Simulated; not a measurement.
A geometry optimisation was started from the structure below. Sb2Br2, start arrangement: two intended bridges, planar ring.

```xyz
4

Sb     0.0000     0.0000    -1.9425
Sb     0.0000     0.0000     1.9425
Br     2.0127     0.0000     0.0000
Br    -2.0127     0.0000     0.0000
```
Charge 0, spin multiplicity 1.

### Question
Does this structure survive relaxation with PBE0-D3(BJ)/def2-TZVP with def2 ECPs, restricted as run, and what comes out?

### Answer
After 5 energy evaluations the energy has fallen by 14.29 kJ/mol and the network of the start is kept, and the end is planar, 4 bonds (2 Br with 2 neighbours, 2 Sb with 2 neighbours). The end point (D2h): first-order saddle, 49i cm⁻¹. The lowest imaginary mode moves mainly Br4, Br3, Sb2, Sb1. The symmetry of the start probably held the run here.
Pushed off the saddle, the structure relaxes by a further 27.76 kJ/mol and the ring folds into a butterfly: the 4 Sb–Br bonds are kept, and the two Sb atoms come within bonding distance of each other across the ring (now against before: sorted bond angles differing by up to 22°; Br–Sb–Br–Sb torsions 40° against 0°). The end point (C2v): not proven a minimum (small imaginary modes left: 28i cm⁻¹).

Final geometry:
```xyz
4

Sb     0.0000    -0.4404    -1.5068
Sb     0.0000    -0.4404     1.5068
Br     2.0585     0.5092     0.0000
Br    -2.0585     0.5092     0.0000
```

Another start of this set ends 251.5 kJ/mol lower at this level (a trans-bent chain Br–Sb–Sb–Br; C2h). Spin–orbit coupling is left out, which matters for heavy atoms. Bonds are judged by distance (1.2 times the sum of covalent radii, 1.32 for bridging hydrogen, 1.5 where pieces are held stiffly; atoms across a flat four-ring of two O, N, S or halogen bridges, and doubly bridged s-block atoms, are not joined).
